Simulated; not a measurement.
Input (RI-MP2/def2-TZVPP):
A basis named .json is the Basis Set Exchange file of that set.

Input:
```yaml
crystal:
  periodic: [false, false, false]
  atoms:
    - {symbol: O, position_ang: [-0.00000000, -0.00000000, -0.11564266]}
    - {symbol: H, position_ang: [0.00000000, 0.00000000, 0.92514126]}
basis:
  gaussian:
    orbitals: def2-TZVPP
    fitting: {mean_field: def2-universal-jkfit, correlation: def2-TZVPP-RIFIT.json}
total_charge: 1
magnetization: {spin_polarized: true, initial_magnetization: 2}
correlation: {method: mp2, electrons: outside_noble_gas}
```

End of the output:

```
integrals: 0.00 GiB planned
95 factors; integrals over basis functions are off by at most 9.9e-1 eV
106 factors; integrals over basis functions are off by at most 7.1e-1 eV
mean field: 0.05 GiB planned
mean field evaluation 1: about -2040.2392 eV, gradient 1.6e1 eV
mean field evaluation 2: about -2040.9773 eV, gradient 4.3e0 eV
mean field evaluation 4: about -2041.0426 eV, gradient 2.4e-1 eV
mean field -2041.04321796 eV, -75.0069547913 hartree, gradient 1.6e-6 eV, S^2 2.014506; 0 other end points of the search recorded, 0 dependent functions left out
1 core orbitals not correlated
reference -2041.04321796 eV, -75.0069547913 hartree; 4, 2 occupied and 40, 42 virtual orbitals, 106 factors
second order -3.87886731 eV of doubles, -0.00000000 eV of singles
Total energy: -2044.92208527 eV, -75.1495005357 hartree
```
